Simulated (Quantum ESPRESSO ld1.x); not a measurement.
Input file for ld1.x (Quantum ESPRESSO 7.5):

```
 &input
    atom='Md',
    iswitch=1,
    rel=1,
    dft='RXC-VWN',
    config='[Hg] 5f13 6p4 7s1 7p2 6d0 6f0',
    verbosity='high',
    prefix='ld1',
    max_out_wfc=37,
    file_charge='ld1.rho',
 /
```

Command: `OMP_NUM_THREADS=1 ld1.x < ld1.in > ld1.out`

Output:

```
     Program LD1 v.7.5 starts

     --------------------------- All-electron run ----------------------------

     scalar relativistic calculation

     atomic number is101.00
     dft =RXC-VWN   lsd =0 sic =0 latt =0  beta=0.20 tr2=1.0E-14
     Exchange-correlation= RXC-VWN
                           (   3   2   0   0   0   0   0)
     mesh =2153 r(mesh) =  99.57185 a.u. xmin = -8.00 dx = 0.00800
     1 Ry =  13.60569312 eV, c = 137.03599908

     n l     nl                  e(Ry)          e(Ha)          e(eV)
     1 0     1S 1( 2.00)  -10696.242934777   -5348.121467388-145529.7989396
     2 0     2S 1( 2.00)   -2077.320608392   -1038.660304196 -28263.3867159
     2 1     2P 1( 6.00)   -1660.687221038    -830.343610519 -22594.8007027
     3 0     3S 1( 2.00)    -540.881508338    -270.440754169  -7359.0678183
     3 1     3P 1( 6.00)    -427.658023687    -213.829011843  -5818.5838319
     4 0     4S 1( 2.00)    -145.853582318     -72.926791159  -1984.4390819
     4 1     4P 1( 6.00)    -109.022762534     -54.511381267  -1483.3302505
     3 2     3D 1(10.00)    -344.242493318    -172.121246659  -4683.6577240
     5 0     5S 1( 2.00)     -34.681803050     -17.340901525   -471.8699692
     5 1     5P 1( 6.00)     -22.792014361     -11.396007180   -310.1011530
     4 2     4D 1(10.00)     -77.169891455     -38.584945727  -1049.9498615
     6 0     6S 1( 2.00)      -5.945479302      -2.972739651    -80.8923668
     5 2     5D 1(10.00)     -11.804444342      -5.902222171   -160.6076472
     4 3     4F 1(14.00)     -45.002985487     -22.501492743   -612.2968102
     5 3     5F 1(13.00)      -1.813736586      -0.906868293    -24.6771434
     6 1     6P 1( 4.00)      -3.171300600      -1.585650300    -43.1477428
     7 0     7S 1( 1.00)      -1.078713369      -0.539356684    -14.6766431
     7 1     7P 1( 2.00)      -0.600420630      -0.300210315     -8.1691388
     6 2     6D 1( 0.00)      -0.962951908      -0.481475954    -13.1016282
     6 3     6F 1( 0.00)      -0.121884294      -0.060942147     -1.6583203

     final scf error:  3.0E-15 reached in  34 iterations

     Etot =  -71083.105908 Ry,  -35541.552954 Ha, -967134.925216 eV

     Ekin =   87468.206160 Ry,   43734.103080 Ha, 1190065.571032 eV
     Encl = -183630.769609 Ry,  -91815.384804 Ha,-2498423.899238 eV
     Eh   =   25988.910016 Ry,   12994.455008 Ha,  353597.134281 eV
     Exc  =    -909.452475 Ry,    -454.726238 Ha,  -12373.731290 eV

     normalization and overlap integrals

     s(1S/1S) =  1.000000  <r> =   0.0118  <r2> =    0.0002  r(max) =   0.0068
     s(1S/2S) = -0.068576
     s(1S/3S) = -0.029718
     s(1S/4S) = -0.015300
     s(1S/5S) = -0.008021
     s(1S/6S) = -0.003592
     s(1S/7S) = -0.001345
     s(2S/2S) =  1.000000  <r> =   0.0496  <r2> =    0.0029  r(max) =   0.0418
     s(2S/3S) = -0.019988
     s(2S/4S) = -0.009768
     s(2S/5S) = -0.005055
     s(2S/6S) = -0.002256
     s(2S/7S) = -0.000844
     s(2P/2P) =  1.000000  <r> =   0.0477  <r2> =    0.0028  r(max) =   0.0368
     s(2P/3P) = -0.014532
     s(2P/4P) = -0.006799
     s(2P/5P) = -0.003380
     s(2P/6P) = -0.001325
     s(2P/7P) = -0.000463
     s(3S/3S) =  1.000000  <r> =   0.1284  <r2> =    0.0189  r(max) =   0.1192
     s(3S/4S) = -0.007338
     s(3S/5S) = -0.003636
     s(3S/6S) = -0.001607
     s(3S/7S) = -0.000600
     s(3P/3P) =  1.000000  <r> =   0.1350  <r2> =    0.0212  r(max) =   0.1240
     s(3P/4P) = -0.005876
     s(3P/5P) = -0.002796
     s(3P/6P) = -0.001087
     s(3P/7P) = -0.000379
     s(4S/4S) =  1.000000  <r> =   0.2754  <r2> =    0.0856  r(max) =   0.2631
     s(4S/5S) = -0.002721
     s(4S/6S) = -0.001167
     s(4S/7S) = -0.000434
     s(4P/4P) =  1.000000  <r> =   0.3012  <r2> =    0.1030  r(max) =   0.2873
     s(4P/5P) = -0.002150
     s(4P/6P) = -0.000813
     s(4P/7P) = -0.000283
     s(3D/3D) =  1.000000  <r> =   0.1234  <r2> =    0.0178  r(max) =   0.1016
     s(3D/4D) = -0.004317
     s(3D/5D) = -0.001838
     s(3D/6D) = -0.000495
     s(5S/5S) =  1.000000  <r> =   0.5565  <r2> =    0.3463  r(max) =   0.5320
     s(5S/6S) = -0.000814
     s(5S/7S) = -0.000298
     s(5P/5P) =  1.000000  <r> =   0.6333  <r2> =    0.4503  r(max) =   0.5998
     s(5P/6P) = -0.000558
     s(5P/7P) = -0.000192
     s(4D/4D) =  1.000000  <r> =   0.3108  <r2> =    0.1110  r(max) =   0.2873
     s(4D/5D) = -0.001594
     s(4D/6D) = -0.000420
     s(6S/6S) =  1.000000  <r> =   1.2178  <r2> =    1.6556  r(max) =   1.1195
     s(6S/7S) = -0.000166
     s(5D/5D) =  1.000000  <r> =   0.7303  <r2> =    0.6059  r(max) =   0.6656
     s(5D/6D) = -0.000281
     s(4F/4F) =  1.000000  <r> =   0.2997  <r2> =    0.1042  r(max) =   0.2448
     s(4F/5F) = -0.000867
     s(4F/6F) = -0.000067
     s(5F/5F) =  1.000000  <r> =   1.0412  <r2> =    1.3127  r(max) =   0.8064
     s(5F/6F) = -0.000041
     s(6P/6P) =  1.000000  <r> =   1.5291  <r2> =    2.6261  r(max) =   1.3565
     s(6P/7P) = -0.000095
     s(7S/7S) =  1.000000  <r> =   3.0228  <r2> =   10.2056  r(max) =   2.6990
     s(7P/7P) =  1.000000  <r> =   4.0635  <r2> =   18.4610  r(max) =   3.6287
     s(6D/6D) =  1.000000  <r> =   2.3596  <r2> =    6.4233  r(max) =   1.9134
     s(6F/6F) =  1.000000  <r> =   7.5375  <r2> =   66.2358  r(max) =   6.1526

     ------------------------ End of All-electron run ------------------------
```

Run on one thread of a shared host, so times are rough (Intel(R) Xeon(R) Processor @ 2.60GHz): 0.81 s of CPU time, 0.85 s wall, 34 iterations on 2153 mesh points.
